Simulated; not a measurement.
Values are calculated unless marked as measured or tabulated.
Species: Hs+. Configuration: [Rn] 5f14 6d5 7s2 (the NIST ground configuration). Level of theory: scalar-relativistic Kohn-Sham, PBEsol, spin-polarised, spherical densities, finite nucleus; open shells are filled with parallel spins first (spin-orbit coupling, left out, can overturn this in heavy ions); Fermi nuclear charge, rms radius 5.97 fm (estimated from 0.836 A^(1/3) + 0.57 fm) (a radial shooting solver on a logarithmic mesh with Libxc functionals).

Normalised radial functions P(r) = r R(r), r in bohr:

r	6p up	5f up	6d down
0.001012	0.0049	0.0000	0.0000
0.001382	0.0079	0.0000	0.0000
0.001888	0.0127	0.0000	0.0001
0.002579	0.0202	0.0000	0.0002
0.003524	0.0319	0.0000	0.0005
0.004814	0.0495	0.0000	0.0012
0.006576	0.0751	0.0001	0.0026
0.008984	0.1098	0.0003	0.0056
0.01227	0.1521	0.0009	0.0119
0.01677	0.1934	0.0027	0.0242
0.02291	0.2137	0.0077	0.0467
0.0313	0.1802	0.0209	0.0835
0.04275	0.0622	0.0534	0.1330
0.05841	-0.1271	0.1245	0.1778
0.0798	-0.2785	0.2582	0.1753
0.109	-0.2117	0.4569	0.0747
0.1489	0.1197	0.6495	-0.1148
0.2035	0.3932	0.6582	-0.2503
0.278	0.1596	0.2943	-0.1370
0.3767	-0.4025	-0.3827	0.1848
0.5146	-0.5077	-1.0356	0.3767
0.7031	0.1824	-1.2293	0.1311
0.9605	0.9174	-0.9544	-0.3773
1.312	1.0077	-0.5291	-0.7380
1.793	0.6096	-0.2113	-0.7634
2.449	0.2198	-0.0582	-0.5637
3.346	0.0444	-0.0100	-0.3134
4.571	0.0043	-0.0009	-0.1248
6.245	0.0002	0.0000	-0.0326
8.531	0.0000	0.0000	-0.0047

6p up: eigenvalue -57.837 eV, 4 radial nodes at r = 0.0478, 0.135, 0.304, 0.659 bohr, <r> = 1.29 bohr, 90 % of the charge inside 1.86 bohr. 5f up: eigenvalue -52.930 eV, 1 radial node at r = 0.321 bohr, <r> = 0.804 bohr, 90 % of the charge inside 1.23 bohr. 6d down (empty): eigenvalue -12.338 eV, 3 radial nodes at r = 0.124, 0.320, 0.766 bohr, <r> = 1.99 bohr, 90 % of the charge inside 3.06 bohr.

Timing: the run behind this took 0.37 s on one thread (processor not recorded).
